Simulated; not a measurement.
Task: Pu4+, 90 electrons, occupied as [Rn] 5f4. All-electron calculation, Dirac Kohn-Sham, BP86, spin-unpolarised, spherical densities, finite nucleus; open shells fill j = l - 1/2 first; Fermi nuclear charge, rms radius 5.8948 fm. Program: a radial shooting solver on a logarithmic mesh with Libxc functionals. Some entries of the table are withheld. Estimate them.

| orbital | occ. | eigenvalue (hartree) | r(max) (bohr) | <r> (bohr) |
|---|---|---|---|---|
| 1s1/2 | 2 | -4480.637 | 0.007817 | 0.01323 |
| 2s1/2 | 2 | -844.9927 | 0.04699 | 0.05470 |
| 2p1/2 | 2 | -816.4882 | 0.03331 | 0.04412 |
| 2p3/2 | 4 | -659.8602 | 0.04250 | 0.05463 |
| 3s1/2 | 2 | -215.9568 | 0.1328 | 0.1425 |
| 3p1/2 | 2 | -202.7436 | (1) | 0.1336 |
| 3p3/2 | 4 | -166.4543 | (2) | 0.1525 |
| 3d3/2 | 4 | -145.2962 | 0.1082 | 0.1313 |
| 3d5/2 | 6 | -138.0209 | 0.1130 | 0.1369 |
| 4s1/2 | 2 | -56.86200 | 0.2951 | 0.3092 |
| 4p1/2 | 2 | -50.82201 | 0.2907 | 0.3069 |
| 4p3/2 | 4 | -41.25761 | 0.3258 | 0.3439 |
| 4d3/2 | 4 | -31.58430 | 0.3132 | 0.3398 |
| 4d5/2 | 6 | -29.83676 | 0.3232 | 0.3507 |
| 4f5/2 | 6 | -17.11563 | 0.2735 | 0.3379 |
| 4f7/2 | 8 | -16.65161 | 0.2778 | 0.3432 |
| 5s1/2 | 2 | -13.92788 | 0.6096 | 0.6398 |
| 5p1/2 | 2 | -11.53450 | 0.6255 | 0.6633 |
| 5p3/2 | 4 | -9.20505 | 0.6974 | 0.7420 |
| 5d3/2 | 4 | -5.67536 | 0.7490 | 0.8240 |
| 5d5/2 | 6 | -5.32622 | 0.7723 | 0.8513 |
| 6s1/2 | 2 | (3) | 1.282 | 1.383 |
| 6p1/2 | 2 | -2.54675 | 1.387 | 1.521 |
| 6p3/2 | 4 | -2.12794 | 1.567 | 1.719 |
| 5f5/2 | 4 | -1.59408 | 0.9608 | 1.219 |
| 5f7/2 | 0 | -1.54876 | 0.9784 | 1.245 |

Result: 
(1) 3p1/2 r(max) (bohr): 0.1226
(2) 3p3/2 r(max) (bohr): 0.1409
(3) 6s1/2 eigenvalue (hartree): -3.27228

Timing: the run behind this took 0.24 s on one thread (processor not recorded).
